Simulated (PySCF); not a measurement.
Several species in one continuum solvent.

Computed with PySCF at PBE0/pcSseg-1, non-relativistic, each on one gas-phase PBE0-D3(BJ)/def2-SVP geometry that isn't relaxed in the solvent. The solvent is an IEF-PCM continuum (cavity from Bondi-type radii × 1.2). The model holds no explicit solvent molecules, cavitation or dispersion.

Question: Order them by E(solvent) − E(gas) in tetrahydrofuran (ε = 7.426), most negative first (kJ/mol).
A. `C[O+]1[AlH2-][O+](C)[AlH-]1[F]`
B. 2,3,3-trimethylbutanenitrile (`C[C@H](C#N)C(C)(C)C`)
C. `[N:1]#[C:2][CH2:3][C:4]([NH2:5])=[S:6]` with C2–C3–C4–N5 -2°, C3–C4–N5–H 180° and 1°

Answer: C (-39.1), A (-32.3), B (-21.3).

| SMILES | charge | ΔE (kJ/mol) | polarisation term (kJ/mol) | HOMO shift (eV) | dipole gas (D) | dipole solvent (D) | atoms |
| --- | --- | --- | --- | --- | --- | --- | --- |
| N#CCC(N)=S | 0 | -39.1 | -46.4 | -0.03 | 0.96 | 1.48 | 10 |
| C[O+]1[AlH2-][O+](C)[AlH-]1[F] | 0 | -32.3 | -35.1 | -0.03 | 1.37 | 1.50 | 16 |
| C[C@H](C#N)C(C)(C)C | 0 | -21.3 | -25.4 | +0.04 | 4.07 | 5.15 | 21 |

The polarisation term is half the interaction of the solute with the induced surface charges.

Timing: 6 timed runs behind this (PBE0/pcSseg-1 NMR shielding; inputs of 10 to 21 atoms) took 17 to 86 s of wall time each (median 64 s), on one thread of Intel Xeon at 2.5 GHz (where recorded). Some hosts were shared, so the times are rough.
